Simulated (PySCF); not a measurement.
**Static response to an electric field**

Species: Ni(CS)4, C4NiS4 (singlet state).
Geometry (PBE0-D3(BJ)/def2-SVP, Å), atoms numbered from 1 in this order:
```xyz
9
C4NiS4 angstrom
Ni     0.0065   -0.0076   -0.0013
C     -0.0081   -0.0186    1.7906
S     -0.0143   -0.0301    3.3324
C      1.7013   -0.0173   -0.5805
S      3.1607   -0.0236   -1.0766
C     -0.8138    1.4687   -0.6001
S     -1.5124    2.7427   -1.1160
C     -0.8368   -1.4631   -0.6192
S     -1.5503   -2.7206   -1.1549
```

Level: wB97X-D/def2-SVPD (PySCF), static field, nuclei fixed, core orbitals frozen in the response. The polarisability tensor in these axes (au):

```
x   190.73  -0.02   0.18
y    -0.02 192.37   0.04
z     0.18   0.04 191.84
```

Q: What are the eigenvalues, a third of the trace, and Δα (Δα² = ½Σ(αi − αj)² over the three pairs)?

A: Principal values 190.71, 191.87 and 192.37 au; mean 191.65 au = 28.40 Å³ = 31.60 × 10⁻⁴⁰ C²·m²/J; Δα = 1.48 au (1 % of the mean). Point group Td makes the tensor isotropic, so any spread comes from the grid or from a geometry that is symmetric only within 0.08 Å.

Q: What is the dipole moment?

A: 0.03 D; point group Td allows none, and the residue is numerical.

Q: What would n − 1 = 2πNα be for an ideal gas of these molecules at 400 K and 1 atm, electronic part alone?

A: N = p/kT = 1.8347 × 10¹⁹ cm⁻³, so n − 1 = 2π × N × 28.40 × 10⁻²⁴ cm³ = 3274 × 10⁻⁶ at long wavelengths.

Q: In TDDFT the mean static polarisability is Σ f/ω² over all singlet excitations (ω in hartree). How much of it do the 15 lowest give? Their energies (eV) and oscillator strengths: 3.29, 0.0000; 3.29, 0.0000; 3.30, 0.0000; 3.45, 0.0001; 3.45, 0.0001; 3.47, 0.0000; 3.49, 0.0000; 3.49, 0.0000; 3.64, 0.0018; 3.64, 0.0019; 3.66, 0.0017; 3.78, 0.0001; 3.79, 0.0273; 3.79, 0.0263; 3.80, 0.0263.

A: They add up to 4.42 au, 2.3 % of the 191.65 au; the largest single term is 1.41 au, from the state at 3.79 eV. Terms in order: 0.00, 0.00, 0.00, 0.00, 0.00, 0.00, 0.00, 0.00, 0.10, 0.10, 0.09, 0.01, 1.41, 1.35, 1.35 au. Higher excitations give the rest. The strengths listed sum to 0.086.

Q: What molar refraction does this α imply?

A: Lorentz–Lorenz: R = (4π/3)N_A α = 2.5225 cm³/(mol·Å³) × 28.40 Å³ = 71.6 cm³/mol, in the limit of long wavelengths.

Q: Find the Langevin capture rate constant for H3O+ (19.018 u) meeting this molecule (233.824 u), k = 2.342 × 10⁻⁹ cm³/s × √(α in Å³ / reduced mass in u).

A: The reduced mass is 17.59 u, so k = 2.98 × 10⁻⁹ cm³/s.

Isolated species at its PBE0-D3(BJ)/def2-SVP geometry, gas phase.

The TDDFT wB97X-D/def2-SVPD run behind this (9 atoms in its input) took 98 s of wall time on one thread of Arm Neoverse V2, with a peak memory of 1.1 GiB. The host was shared with other jobs, which can slow a run.
